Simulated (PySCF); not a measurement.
# Ionisation energy of Po by level of theory

Po [Xe] 4f14 5d10 6s2 6p4 (3P) → Po⁺ [Xe] 4f14 5d10 6s2 6p3 (4S), as a difference of total energies. Calculation: PySCF 2.14, in aug-cc-pVQZ-PP with ECP60MDF (7s7p5d3f2g, 92 functions); scalar relativity through the core potential. Correlated levels: valence: 5s2 5p6 5d10 frozen. The calculations carry no spin-orbit coupling.

```
           method  ionisation energy (eV)  difference from reference (eV)
              UHF                   7.264                          -1.154
    MP2 (valence)                   7.996                          -0.422
SCS-MP2 (valence)                   8.072                          -0.346
   CCSD (valence)                   8.113                          -0.305
CCSD(T) (valence)                   8.152                          -0.266
```

Reference: 8.418 eV (measured; NIST Atomic Spectra Database, ionization energies).

Spin-orbit coupling is strong in these open shells (close to jj coupling). The scalar numbers leave it out and a first-order estimate fails, so it can dominate the gap to the real levels.

Errors of the correlated levels include the incompleteness of this basis and the frozen core.
